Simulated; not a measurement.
Np89+, 4 electrons, occupied as [He] 2s2 (the NIST ground configuration). All-electron calculation, scalar-relativistic Kohn-Sham, BLYP, spin-polarised, spherical densities, finite nucleus; Fermi nuclear charge, rms radius 5.7436 fm. Program: a radial shooting solver on a logarithmic mesh with Libxc functionals.

Normalised radial functions P(r) = r R(r), r in bohr:

r,1s,2s
0.001029,3.1869,1.2754
0.001362,3.8006,1.5094
0.001802,4.4861,1.7621
0.002384,5.2249,2.0197
0.003154,5.9795,2.2567
0.004173,6.6867,2.4318
0.005477,7.2399,2.4846
0.007247,7.5531,2.3387
0.009589,7.4748,1.8962
0.01269,6.8986,1.0744
0.01679,5.8059,-0.1497
0.02221,4.3253,-1.6693
0.02939,2.7426,-3.1879
0.03858,1.4375,-4.2218
0.05104,0.5607,-4.3931
0.06753,0.1511,-3.5527
0.08936,0.0250,-2.1433
0.1182,0.0022,-0.8980
0.1564,0.0001,-0.2358

1s: eigenvalue -131563 eV, 0 radial nodes, <r> = 0.0134 bohr, 90 % of the charge inside 0.0248 bohr. 2s: eigenvalue -33193 eV, 1 radial node at r = 0.0163 bohr, <r> = 0.0545 bohr, 90 % of the charge inside 0.0848 bohr.

Run time: the calculation behind this took 0.06 s of wall time on one thread (processor not recorded).
